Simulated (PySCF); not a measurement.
CH3F3OSi, SMILES C([Si](F)(F)O)F. Heavy atoms are numbered as in [OH:1][Si:2]([F:3])([F:4])[CH2:5][F:6]. Hydrogens are named by the atom that carries them.

The structure is a stationary point at PBE-D3(BJ)/def2-SVP. The structure was generated by enumeration, and PubChem lists no compound with its InChIKey, so it may never have been made. The values are those of a single conformer.

These are PBE/def2-TZVP in PySCF values and carry that method's errors.

Atomic charges (e), one atom of each kind:

| atom | meta-Löwdin | Mulliken |
|---|---|---|
| O1 (OH) | -0.71 | -0.46 |
| Si2 | 1.52 | 0.77 |
| F3 | -0.47 | -0.28 |
| C5 (CH2) | -0.21 | -0.13 |
| F6 | -0.30 | -0.22 |
| H on O1 | 0.36 | 0.33 |
| H on C5 | 0.14 | 0.13 |

Computed Mayer and Wiberg (Löwdin basis) orders of the bonds:
```tsv
bond	Mayer	Wiberg
O1–Si2	1.29	1.72
Si2–F3	1.16	1.71
Si2–F4	1.16	1.71
Si2–C5	0.97	1.07
C5–F6	0.97	1.62
```
